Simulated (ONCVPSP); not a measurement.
**uranium (U), ONCV: configuration errors across variants**

* Element: uranium (U)
* Generator: ONCVPSP 4.0.1
* Type: optimised norm-conserving Vanderbilt (ONCV)
* Functional: PBE
* Relativity: fully relativistic
* Frozen core: [Xe] 4f14 5d10
* Valence charge: 14
* Reference configuration: 5f3 6s2 6p6 6d1 7s2
* Partial waves: 6s+7s: rc 2.75 bohr, ncon 4, nbas 8, qcut 4.8 1/bohr, 2 projectors; 6p: rc 2.85 bohr, ncon 4, nbas 8, qcut 4.6 1/bohr, 2 projectors, debl 2.8 Ha; 6d: rc 3.95 bohr, ncon 3, nbas 8, qcut 3.4 1/bohr, 2 projectors, debl 1.3 Ha; 5f: rc 1.80 bohr, ncon 4, nbas 8, qcut 10.2 1/bohr, 1 projector
* Local potential: polynomial inside 1.55 bohr (lpopt 5, dvloc0 0 Ha)
* Core correction: Teter function, fcfact 2.5, rcfact 1

Open shells are filled in proportion to 2j + 1.

All-electron excitation energies from the reference (eV): (1) 5f3 6s2 6p6 6d1 7s1 6.716; (2) 5f3 6s2 6p6 6d1 7s0 18.764; (3) 5f3 6s2 6p6 6d0 7s2 5.402.

A true bound ghost makes a file unfit for plane-wave use even where its test errors are small: the radial tests pick states by their node count and pass the ghost by.

Errors AE − PS in meV (a dash: test not solved or not reliable):

```json
{"change": "base", "(1)": "-1.1", "(2)": "-7.1", "(3)": "+6.1", "bound ghosts": "s", "GHOST(+) flags above zero": "p3/2, d5/2, p1/2, d3/2"}
{"change": "p: rc 2.04", "(1)": "-1.2", "(2)": "-8.4", "(3)": "+6.1", "bound ghosts": "s", "GHOST(+) flags above zero": "p3/2, d5/2, d3/2"}
{"change": "p: rc 2.76", "(1)": "-1.1", "(2)": "-7.3", "(3)": "+6.1", "bound ghosts": "s", "GHOST(+) flags above zero": "p3/2, d5/2, p1/2, d3/2"}
{"change": "p: rc 3.24", "(1)": "-0.9", "(2)": "-5.8", "(3)": "+6.5", "bound ghosts": "s", "GHOST(+) flags above zero": "p3/2, d5/2, p1/2, d3/2"}
{"change": "p: rc 3.72", "(1)": "-0.9", "(2)": "-5.6", "(3)": "+6.6", "bound ghosts": "s", "GHOST(+) flags above zero": "p3/2, d5/2, d3/2"}
{"change": "p: rc 4.02", "(1)": "-1.1", "(2)": "-7.6", "(3)": "+6.1", "bound ghosts": "s", "GHOST(+) flags above zero": "p3/2, d5/2, p1/2, d3/2"}
```

Task: Give the same row for: p: rc 2.44.

Result: -1.2, -8.0, +5.9; bound ghosts: s; GHOST(+) flags above zero: p3/2, d5/2, p1/2, d3/2.

Cost: 7 timed runs behind this took 15 to 17 s of wall time each (median 17 s), on one thread (processor not recorded).
